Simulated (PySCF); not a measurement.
CH5AlO2 (SMILES C[O][AlH][OH]), singlet, geometry from GFN2-xTB (such geometries of metal compounds can be far from the true shape), with bond 9-6 at 1.4 times its length. Base run: CASSCF(2,2)/6-31G* run with PySCF.

PySCF was given this input:
```python
from pyscf import gto, scf, mcscf
import numpy

mol = gto.Mole()
mol.atom = '''
    Al   -0.379796   -0.027222    0.726846
    H    -1.545922   -0.808765    1.238521
    O     0.324222    1.003926    1.792187
    H     0.719700    1.593350    2.417810
    O     0.019542   -0.329339   -0.844133
    C     0.309065   -0.621033   -2.179384
    H     1.085871   -1.387949   -2.235249
    H    -0.587885   -0.989358   -2.683432
    H     0.801886    0.634968   -2.900917
'''
mol.basis = '6-31g*'
mol.charge = 0
mol.spin = 0
mol.verbose = 4
mol.build()

mf = scf.RHF(mol)
mf.kernel()
mc = mcscf.CASSCF(mf, 2, 2)
mc.fix_spin_(ss=0.0)
mc.kernel()
occ = numpy.linalg.eigvalsh(mc.fcisolver.make_rdm1(mc.ci, mc.ncas, mc.nelecas))[::-1]
ss = mc.fcisolver.spin_square(mc.ci, mc.ncas, mc.nelecas)[0]
print('natural occupations', occ.round(4), ' <S^2>', round(ss, 4))
```

Each row names what was changed in the base input (with any setting that the change needs).

```csv
change,ΔE vs base (mEh),natural occupations,<S^2> of the state,core-seconds (rough),outcome
base,0.000,1.99 0.01,0.00,20,converged
"active space = 4 electrons, 3 orbitals",-,-,-,-,not converged
orbitals = fixed (CASCI); correction = SC-NEVPT2,-537.3,2.00 0.00,0.00,3,converged
fix_spin_ = off,0.000,1.99 0.01,0.00,30,converged
solver = newton,-16.721,1.93 0.07,0.00,10,converged
"active space = 10 electrons, 8 orbitals",-,-,-,-,not converged
correction = SC-NEVPT2,-534.8,1.99 0.01,0.00,20,converged
start = MP2 natural orbitals,-16.721,1.93 0.07,0.00,10,converged
"active space = 6 electrons, 6 orbitals",-73.260,1.98 1.98 1.98 0.02 0.02 0.02,0.00,50,converged
orbitals = fixed (CASCI),?,2.00 0.00,0.00,2,converged
"active space = 8 electrons, 9 orbitals",?,?,0.00,50,converged
```

Question: What belongs in the gaps?

Answer: 
- orbitals = fixed (CASCI), ΔE vs base (mEh): 14.252
- active space = 8 electrons, 9 orbitals, ΔE vs base (mEh): -109.1
- active space = 8 electrons, 9 orbitals, natural occupations: 1.98 1.98 1.98 1.93 0.07 0.02 0.02 0.02 0.00

Active orbitals are taken around the Fermi level unless the row says otherwise; CASSCF can end in different local minima, and two programs can end on different orbitals. State-averaged rows give the lowest state.
